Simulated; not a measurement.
Q: Sg3+, 103 electrons, occupied as [Rn] 5f14 6d3. Method: scalar-relativistic Kohn-Sham, B86b exchange with PBE correlation, spin-polarised, spherical densities, finite nucleus; open shells are filled with parallel spins first (spin-orbit coupling, left out, can overturn this in heavy ions); Fermi nuclear charge, rms radius 5.97 fm (estimated from 0.836 A^(1/3) + 0.57 fm); computed with a radial shooting solver on a logarithmic mesh with Libxc functionals. Some entries of the table are withheld. Estimate them.

orbital  occ.  eigenvalue (eV)  <1/r> (bohr^-1)  <r^2> (bohr^2)
1s down     1        -165740.4            163.2       0.0001702
1s up       1        -165740.4            163.2       0.0001702
2s up       1        -32874.95            38.56        0.002492
2s down     1        -32874.88            38.56        0.002492
2p up       3        -25631.47            29.09        0.002455
2p down     3        -25631.41            29.09        0.002455
3s up       1        -8686.842            13.93         0.01609
3s down     1        -8686.825            13.93         0.01609
3p up       3        -6736.263            11.35         0.01853
3p down     3        -6736.245            11.35         0.01853
3d up       5        -5407.909            10.31         0.01569
3d down     5        -5407.864            10.31         0.01569
4s up       1        -2416.532            6.108         0.07226
4s down     1        -2416.477            6.108         0.07226
4p up       3        -1783.600            5.115         0.08871
4p down     3        -1783.550            5.115         0.08870
4d up       5        -1277.331            4.597         0.09567
4d down     5        -1277.271            4.597         0.09567
4f up       7        -785.8236            4.250         0.08818
4f down     7        -785.7679            4.250         0.08817
5s up       1        -606.8244            2.864          0.2861
5s down     1        -606.6837            2.864          0.2862
5p up       3        -400.0958            2.389          0.3766
5p down     3        -399.9805            2.389          0.3767
5d up       5        -221.3010            2.023          0.4965
5d down     5        -221.1918            2.023          0.4960
6s up       1        -118.7637            1.242             (1)
6s down     1        -117.9869            1.250             (2)
6p up       3         -68.6389           0.9524             (3)
6p down     3         -67.0671           0.9627             (4)
5f up       7         -57.8016              (5)          0.8827
5f down     7         -57.4194              (6)          0.8672
6d up       3         -30.0561           0.6396           4.418
6d down     0         -27.7802           0.6426           4.430

A: 
(1) 6s up <r^2> (bohr^2): 1.306
(2) 6s down <r^2> (bohr^2): 1.292
(3) 6p up <r^2> (bohr^2): 2.079
(4) 6p down <r^2> (bohr^2): 2.045
(5) 5f up <1/r> (bohr^-1): 1.520
(6) 5f down <1/r> (bohr^-1): 1.528

The calculation behind this took 0.46 s on one thread (processor not recorded).
